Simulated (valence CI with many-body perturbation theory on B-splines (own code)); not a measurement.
**Questions on Mt XLVII**

Method: valence CI with perturbative core correlation (CI+MBPT): three valence electrons over a frozen Dirac-Fock core [Kr] 4d10 4f14, a basis of 11 s, 11 p, 10 d, 8 f, 5 g, 2 h functions for each j, with the one-electron correlation potential Σ1 (screened to all orders), the two-electron term Σ2, the three-electron term Σ3, Breit, model QED; selected single and double excitations, second order for the rest, scaled by the run's own slope (own B-spline code, finite nucleus).

No measured spectrum was set against this ion. As an estimate, large intervals hold to a few tenths of a per cent, small ones and those within an open d or f shell to about a per cent. The list stops below the first excitations out of the core. The start configuration was taken from a lighter ion of the sequence.

Levels are named by their leading jj configuration (3d3/2^4 stands for four electrons in 3d with j = 3/2), which in mixed levels can hold well under half, so a name can repeat and another be missing.

Rates and lifetimes use the calculated energies. Strong lines usually hold to 10 to 20 %, long lifetimes can be off by a factor of two.

(1) What is the ground level?

(2) Among levels below 358.36 eV, which E1 lines absorb most strongly from the ground level?

(3) What is the ionisation energy?

(4) Where does the other parity begin?

(5) How well does LS coupling describe the low levels?

(6) Name the longest-lived excited levels whose lifetime is computed, and their main decay.

Answers

(1) (5s^2 5p1/2) J=1/2, composition 100 % 5s²5p ²P°, g = 0.659.

(2) to (5s 5p1/2 5p3/2) J=3/2 at 3.664 nm, f = 0.922; to (5s 5p1/2 5p3/2) J=1/2 at 3.657 nm, f = 0.682; to (5s 5p1/2^2) J=1/2 at 11.69 nm, f = 0.126.

(3) 2099 eV.

(4) At (5s 5p1/2^2) J=1/2, 106.09 eV.

(5) Among the lowest 7 levels the leading LS term, summed over configurations, holds 76 % on average. For single configurations the figures are 75 % in LS and 99 % in jj coupling. Terms mix most in the J = 1/2 level at 106.09 eV, where the leading one holds 49 %.

(6) (5s^2 5p3/2) J=3/2 at 227.80 eV lives 4.59 ns, mostly by E1 to (5s 5p1/2^2) J=1/2.

Timing: the run behind this took 2.4 min of wall time on one thread of Arm Neoverse N1. The host was shared, so the time is rough.
